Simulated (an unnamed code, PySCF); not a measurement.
Constitutional and geometric isomers with formula C2H2N2. Isolated molecules, 0 K electronic values unless said otherwise. Strings in code marks are SMILES.

Quantity: electronic energy of isomers of C2H2N2 relative to `C=NC#N`, in kJ/mol. The restricted reference of `C=NC#N` and `N=C=C=N` is unstable towards unrestricted orbitals.

Level 1: frozen-core CCSD(T)/cc-pVDZ // B3LYP-D3(BJ)/def2-TZVP (unnamed code)
Level 2: PBE-D3(BJ)/def2-TZVP // B3LYP-D3(BJ)/def2-TZVP (PySCF)
Level 3: r2SCAN/cc-pVTZ // B3LYP-D3(BJ)/def2-TZVP (unnamed code)
Level 4: SVWN5/6-31G* // B3LYP-D3(BJ)/def2-TZVP (PySCF)

| species | level 1 | level 2 | level 3 | level 4 |
|---|---|---|---|---|
| `[H]/N=c1\cn1` | 159.4 | 124.7 | 129.2 | 113.9 |
| `N=C=C=N` | 157.7 | 109.7 | 116.7 | 115.5 |
